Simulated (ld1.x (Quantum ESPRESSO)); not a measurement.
## Logarithmic derivatives: Sn, TM

- Element: Sn (Z = 50)
- Generator: ld1.x (Quantum ESPRESSO) 7.5
- Type: norm-conserving Troullier–Martins (Kleinman–Bylander form)
- Functional: PBE
- Relativity: scalar-relativistic
- Frozen core: [Kr] 4d10
- Valence charge: 4
- Reference configuration: 5s2 5p2
- Partial waves: 5p (bound): rc 2.40 bohr; 5s (bound): rc 1.90 bohr
- Local potential: the s channel
- Core correction: a·sin(br)/r model core inside 1.80 bohr

The phase is arctan(r·u′/u) with u = r·R(r), unwrapped; energies in Ry, scanned from -3 to 5 Ry. A pole is an energy at which the radial function vanishes at the test radius. The pseudo phase is shifted by a multiple of π to meet the all-electron one at the reference energy, and phase errors are pseudo minus all-electron; the curves can meet again beyond the range given. Levels narrower than the energy grid can be missing from the lists of poles.

**Question.** For each channel, where are the poles, and over which energies does the pseudopotential scatter like the atom?

**Answer.**

```csv
channel,radius (bohr),reference energy (Ry),"poles, all-electron","poles, pseudo",unbroken range about the reference energy with phases within 0.05 rad,phase error 1 Ry above the reference energy (rad)
s,2.60,-0.78,0.64,0.61,below 2.6,-0.003
p,2.60,-0.27,1.92,1.83,below 3.7,-0.005
```

Phases in the s channel:

```csv
E (Ry),all-electron,pseudo
-3.00,1.273,1.272
-2.76,1.248,1.247
-2.52,1.216,1.215
-2.28,1.173,1.172
-2.04,1.113,1.111
-1.80,1.022,1.020
-1.56,0.869,0.866
-1.32,0.578,0.575
-1.08,0.016,0.014
-0.84,-0.662,-0.662
-0.60,-1.069,-1.069
-0.36,-1.276,-1.277
-0.12,-1.393,-1.395
0.12,-1.469,-1.472
0.36,-1.523,-1.527
0.60,-1.565,-1.569
0.84,-1.598,-1.604
1.08,-1.628,-1.635
1.32,-1.654,-1.664
1.56,-1.680,-1.693
1.80,-1.705,-1.722
2.04,-1.732,-1.755
2.28,-1.761,-1.793
2.52,-1.794,-1.839
2.76,-1.832,-1.899
3.00,-1.880,-1.985
3.24,-1.943,-2.119
3.48,-2.030,-2.353
3.72,-2.158,-2.792
3.96,-2.363,-3.439
4.20,-2.706,-3.938
4.44,-3.206,-4.207
4.68,-3.691,-4.356
4.92,-4.012,-4.449
```

Timing: the run behind this needed 1.1 s of wall time on one thread (processor not recorded).
